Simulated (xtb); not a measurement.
The aim was a calculation of Cl2Co (SMILES [Cl][Co][Cl]), quartet, geometry from GFN2-xTB (such geometries of metal compounds can be far from the true shape) with GFN2-xTB with ALPB(water) (xtb).

xtb was given this input:
```
$ xtb mol.xyz --gfn 2 --chrg 0 --uhf 3 --alpb water --json

# file mol.xyz
3

Co    0.00000000    0.00000000    0.00000000
CI   -0.00000000   -0.00000000   -1.94700374
Cl    0.00000000    0.00000000    1.94700374
```

What the program printed (banner, timings and long lists left out):

```
########################################################################
[ERROR] Program stopped due to fatal error
-2- reading geometry input 'mol.xyz' failed
-1- Error: Cannot map symbol to atomic number
 --> mol.xyz:4:1-2
  |
4 | CI   -0.00000000   -0.00000000   -1.94700374
  | ^^ unknown element
  |
########################################################################
```

Question: What went wrong, and how is it mended?

Answer: The element symbol of atom 2 was typed as CI. The program stops before any SCF cycle: `-1- Error: Cannot map symbol to atomic number`. Mend: type Cl.
```diff
-CI   -0.00000000   -0.00000000   -1.94700374
+Cl    -0.00000000    -0.00000000    -1.94700374
```
The mended run converges to -12.73731 Eh.
